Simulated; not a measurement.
`CN(C)CO` and `C[N](C)[Cd][SH]` differ in one atom or group.

PBE0-D4/def2-TZVP geometries, multiplicity 1. Each molecule was computed in one conformer, which needn't be the lowest.

Elements past krypton have def2 core potentials.

| property | `CN(C)CO` |
| --- | --- |
| LUMO energy (PBE0/def2-TZVPP) / eV | 1.21 |
| HOMO–LUMO gap (B3LYP/def2-TZVPP) / eV | 7.17 |
| size of the dipole moment (B3LYP/def2-TZVPP) / D | 1.56 |
| HOMO energy (PBE/def2-TZVPP) / eV | -5.15 |
| LUMO energy (B3LYP/def2-TZVPP) / eV | 0.86 |
| HOMO–LUMO gap (ωB97M-V/def2-TZVPP) / eV | 11.50 |

Question: Give the same properties after the change, and the shifts. (Best estimate.)

Answer: The calculation gave: 
```csv
property,`C[N](C)[Cd][SH]`,shift
LUMO energy (PBE0/def2-TZVPP) / eV,-0.96,-2.17
HOMO–LUMO gap (B3LYP/def2-TZVPP) / eV,4.37,-2.80
size of the dipole moment (B3LYP/def2-TZVPP) / D,1.25,-0.31
HOMO energy (PBE/def2-TZVPP) / eV,-4.61,0.54
LUMO energy (B3LYP/def2-TZVPP) / eV,-1.25,-2.11
HOMO–LUMO gap (ωB97M-V/def2-TZVPP) / eV,8.74,-2.76
```

With PBE0 the HOMO rises by 0.71 eV and the LUMO falls by 2.17 eV, so the gap narrows by about 2.88 eV. PBE moves the HOMO by 0.54 eV and ωB97M-V by 0.78 eV. Dipoles are sizes alone; their direction can turn.

B3LYP here is the variant with VWN-RPA as its local correlation; programs differ in this.

Positive LUMOs are unbound, so they and the gaps depend on the basis.

Wall times of runs on species here (12 to 14 atoms): PBE0-D4/def2-TZVPP single point (2 runs), 3.3 to 4.7 s each on 2 to 4 threads, plus one NVIDIA H100 GPU for one of the runs; PBE0-D4/def2-TZVP vibrational analysis, 3.4 min on 4 threads. They ran on AMD EPYC 7R13 or Intel Xeon Platinum 8259CL. The hosts and some GPUs were shared with other jobs. The program was a development build.
